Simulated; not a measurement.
A set of 12 reactions (atomization), with CCSD(T)/CBS values in kJ/mol:

```
                                                    reaction       ΔE
                  `C[N][SiH2]O`• → C• + 6 H• + N• + O• + Si•   3494.6
                `CC(C)=[O+][GaH3-]` → 3 C• + Ga• + 9 H• + O•   5003.4
             `C[SiH2][O][GaH2]` → C• + Ga• + 7 H• + O• + Si•   3668.8
                               `C=C(C)CC(C)C` → 7 C• + 14 H•   8537.8
                `CB1C[SiH2]O1` → B• + 2 C• + 7 H• + O• + Si•   4773.9
                      `Fc1c(F)c(F)c(F)c(F)c1F` → 6 C• + 6 F•   5799.1
                 `BN(CC=C)C(C)(C)C` → B• + 7 C• + 16 H• + N•  10058.1
             `[NH2][SnH2][CH2]O` → C• + 7 H• + N• + O• + Sn•   3508.7
            `FB[SiH]1C[SiH2]1` → B• + C• + F• + 6 H• + 2 Si•   3813.8
          `N=C(F)[S][GeH3]` → C• + F• + Ge• + 4 H• + N• + S•   2982.3
        `[SiH3][Ga]1[O]C[O]1` → C• + Ga• + 5 H• + 2 O• + Si•   3428.9
`C[N](C)[In]([Cl])[N](C)C` → 4 C• + Cl• + 12 H• + In• + 2 N•   7191.9
```

Computed with an electronic-structure code on PBE0-D4/def2-TZVP structures; ΔE is electronic, products minus reactants. CCSD(T)/CBS adds triple-zeta CCSD(T) − MP2 to the extrapolated MP2 energy (def2 sets, frozen cores). This one scheme is used for every species, atoms too. For atomizations the MP2-based limit and the directly extrapolated one differ by several kJ/mol either way, and by 10 to 25 for some Ge, Se and Sn compounds, so smaller differences from it don't rank the levels. Functionals use def2-TZVPP. No spin–orbit coupling; open shells (•) take unrestricted orbitals. Spin–orbit coupling would lower the free atoms: a little for B, C, Cl, F, O, S, Si; clearly for Ga, Ge; strongly for In, Sn. Elements past krypton have def2 core potentials. Bonds to Ga, Ge, In, Sn are less sure, by a few kJ/mol each and by 10 to 20 or more in all where they break to atoms, as the def2 sets lack core-valence functions. Scalar relativity is left out up to krypton. One conformer a species, not always the lowest.

Give the mean, mean absolute and largest difference (level minus CCSD(T)/CBS, kJ/mol) for: revPBE-D4, BLYP-D4, r2SCANh-D4, revPBE, BLYP, r2SCANh, BHLYP, LC-ωPBE, SCS-MP2/def2-TZVPP, CCSD/def2-TZVPP, HF/def2-QZVPP, MP2/def2-QZVPP, HF/CBS(def2), MP2/CBS(def2). (An estimate is asked.)

Computed: 
```json
{"level": "revPBE-D4", "mean": "-14.6", "mean absolute": "51.0", "largest": "191.8"}
{"level": "BLYP-D4", "mean": "-7.6", "mean absolute": "35.8", "largest": "129.7"}
{"level": "r2SCANh-D4", "mean": "-13.3", "mean absolute": "25.9", "largest": "-67.9"}
{"level": "revPBE", "mean": "-109.7", "mean absolute": "122.0", "largest": "-198.8"}
{"level": "BLYP", "mean": "-75.2", "mean absolute": "83.5", "largest": "-147.3"}
{"level": "r2SCANh", "mean": "-21.9", "mean absolute": "30.7", "largest": "-76.7"}
{"level": "BHLYP", "mean": "-191.3", "mean absolute": "191.3", "largest": "-371.2"}
{"level": "LC-ωPBE", "mean": "-4.1", "mean absolute": "27.4", "largest": "131.5"}
{"level": "SCS-MP2/def2-TZVPP", "mean": "-74.7", "mean absolute": "74.7", "largest": "-129.7"}
{"level": "CCSD/def2-TZVPP", "mean": "-208.4", "mean absolute": "208.4", "largest": "-350.3"}
{"level": "HF/def2-QZVPP", "mean": "-1419.8", "mean absolute": "1419.8", "largest": "-2518.4"}
{"level": "MP2/def2-QZVPP", "mean": "31.1", "mean absolute": "39.5", "largest": "271.7"}
{"level": "HF/CBS(def2)", "mean": "-1418.7", "mean absolute": "1418.7", "largest": "-2516.9"}
{"level": "MP2/CBS(def2)", "mean": "83.0", "mean absolute": "83.0", "largest": "341.6"}
```

The largest T1 diagnostic in the set is 0.018, for `[SiH3][Ga]1[O]C[O]1` (customary mark 0.02).

CCSD(T)/CBS is a level of theory with its own doubt, and the functionals carry their triple-zeta basis error, so these figures describe this set and don't rank the functionals.

Wall times of runs on species here (9 to 25 atoms): revPBE-D4/def2-TZVPP single point (12 runs), 0.75 to 4 s each on 2 to 4 threads, plus one NVIDIA H100 GPU for 4 of the runs; PBE-D4/def2-TZVPP single point (12 runs), 0.9 to 4.5 s each on 2 to 4 threads, plus one NVIDIA H100 GPU for 4 of the runs; PBE0-D4/def2-TZVPP single point (12 runs), 1.1 to 6 s each on 2 to 4 threads, plus one NVIDIA H100 GPU for 4 of the runs; r2SCANh-D4/def2-TZVPP single point (12 runs), 1.8 to 8.5 s each on 2 to 4 threads, plus one NVIDIA H100 GPU for 4 of the runs; PBE0-D4/def2-TZVP relaxation (12 runs), 8 s to 1.8 min each on 2 to 4 threads, plus one NVIDIA H100 GPU for 4 of the runs; PBE0-D4/def2-TZVP vibrational analysis (9 runs), 54 s to 2.8 min each on 2 to 4 threads, plus one NVIDIA H100 GPU for one of the runs. They ran on various AMD EPYC, Arm Neoverse and Intel Xeon processors. The hosts and some GPUs were shared, so the times are rough. The program was a development build.
